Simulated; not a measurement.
Results of a calculation; reference values are marked as such.
Problem. At75+, configuration [Ne]. Code: a radial shooting solver on a logarithmic mesh with Libxc functionals. Model: Dirac Kohn-Sham, LB94 model potential, spin-unpolarised, spherical densities, finite nucleus; Fermi nuclear charge, rms radius 5.5391 fm.

Spin-orbit splittings of the eigenvalues, e(l+1/2) - e(l-1/2), with zeta = 2 splitting/(2l+1) and mean radii in bohr:

shell  occ.  splitting (eV)  zeta (eV)  <r> j=l-1/2  <r> j=l+1/2
2p        6            2703       1802      0.05107      0.06003
3p        0               ?          ?       0.1402       0.1532

Estimate the 3p splitting.

Solution. 762.6 eV (zeta = 508.4 eV).

Time and hardware: the run behind this needed 0.08 s on one thread (processor not recorded).
